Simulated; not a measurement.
Consider the redistribution: `[NH2][GeH2][Cl]` + `FC[CH](F)[SnH3]` → `F[CH2][GeH2][Cl]` + `N[CH](F)[SnH3]`.

Isolated molecules relaxed with PBE0-D4/def2-TZVP; ΔE leaves out vibrations. CCSD(T)/CBS is the MP2 limit (def2-TZVPP, def2-QZVPP) plus CCSD(T) − MP2 in def2-TZVPP, frozen cores. Functionals use def2-TZVPP. B3LYP here is the variant with VWN-RPA as its local correlation; programs differ in this. def2 core potentials past Kr. For Ge, Sn outer-core shells are correlated without core-valence functions, which leaves a few kJ/mol of doubt a bond. Scalar relativity is left out up to krypton. One conformer a species, not always the lowest.

```
             level  ΔE (kJ/mol)  difference from CCSD(T)/CBS
            PBE-D4         48.7                        -13.3
         r2SCAN-D4         57.2                         -4.8
           PBE0-D4         54.0                         -8.0
          B3LYP-D4         53.9                         -8.1
           ωB97X-V         56.8                         -5.2
           ωB97M-V         57.0                         -5.0
            B2PLYP         58.7                         -3.3
               PBE         48.6                        -13.4
            r2SCAN         57.1                         -4.9
              PBE0         53.9                         -8.1
             B3LYP         53.8                         -8.2
     HF/def2-TZVPP         67.7                          5.7
    MP2/def2-TZVPP         64.7                          2.7
SCS-MP2/def2-TZVPP         64.6                          2.6
   CCSD/def2-TZVPP         62.4                          0.4
CCSD(T)/def2-TZVPP         61.6                         -0.4
     HF/def2-QZVPP         68.2                          6.2
    MP2/def2-QZVPP         65.1                          3.1
SCS-MP2/def2-QZVPP         65.2                          3.2
      HF/CBS(def2)         68.3                          6.3
     MP2/CBS(def2)         65.1                          3.1
    CCSD/CBS(def2)         62.8                          0.8
       CCSD(T)/CBS         62.0                            0
```

Largest T1 diagnostic among the species: 0.013.

From PBE to PBE0 (25 % exact exchange), in def2-TZVPP and without D4, ΔE moves by +5.3 kJ/mol. In def2-TZVPP, CCSD(T) changes the Hartree–Fock value by −6.1 kJ/mol (the triples alone add −0.8 kJ/mol) and MP2 changes it by −3.0 kJ/mol.

CCSD(T)/CBS has its own doubt, a few kJ/mol and more with outer-core shells, so smaller differences from it don't rank the levels.

Wall-clock times of runs on species here (7 to 11 atoms): PBE-D4/def2-TZVPP single point (4 runs), 1.9 to 2.7 s each on 2 to 4 threads; B3LYP-D4/def2-TZVPP single point (4 runs), 3.4 to 5.5 s each on 2 to 4 threads; B97M-V/def2-TZVPP single point, 6.5 s on 2 threads; wB97M-V/def2-TZVPP single point (4 runs), 8.5 to 12 s each on 2 to 4 threads; PBE0-D4/def2-TZVP relaxation (4 runs), 19 to 45 s each on 2 to 4 threads; CCSD(T)/def2-TZVPP single point (4 runs), 46 s to 5.4 min each on 2 to 4 threads. They ran on Arm Neoverse V1 or Arm Neoverse V2 (where recorded). Some hosts were shared, and the program was a development build.
